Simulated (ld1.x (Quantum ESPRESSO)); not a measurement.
**Building the ultrasoft potential for rhenium (LDA (PZ), scalar-relativistic).**

* Element: Re (Z = 75)
* Generator: ld1.x (Quantum ESPRESSO) 7.5
* Type: ultrasoft
* Functional: LDA (PZ)
* Relativity: scalar-relativistic
* Frozen core: [Xe]
* Valence charge: 21
* Reference configuration: 4f14 5d5 6s2 6p0
* Partial waves: 6s (bound): rcut 2.65, rcutus 3.00 bohr; 6s channel at -0.15 Ry: rcut 2.65, rcutus 3.00 bohr; 6p (bound, empty): rcut 2.35, rcutus 3.30 bohr; 6p channel at 3.7 Ry: rcut 2.35, rcutus 3.30 bohr; 5d (bound): rcut 1.80, rcutus 1.95 bohr; 5d channel at 0.5 Ry: rcut 1.80, rcutus 1.95 bohr; 4f (bound): rcut 0.65, rcutus 0.75 bohr; 4f channel at 0.6 Ry: rcut 0.65, rcutus 0.75 bohr
* Local potential: all-electron potential smoothed inside 2.45 bohr (lloc = -2)
* Core correction: a·sin(br)/r model core inside 0.60 bohr
* Augmentation charge: PSQ, radius 0.65 bohr

Task: Does the generator finish with these settings?

Result: No. ld1.x (Quantum ESPRESSO) 7.5 stopped with "chargeps: negative rho": the spherical valence density built from the smooth waves and the augmentation charge turned negative at some radius.

Cost: the run behind this lasted 0.18 s of wall time on one thread (processor not recorded).
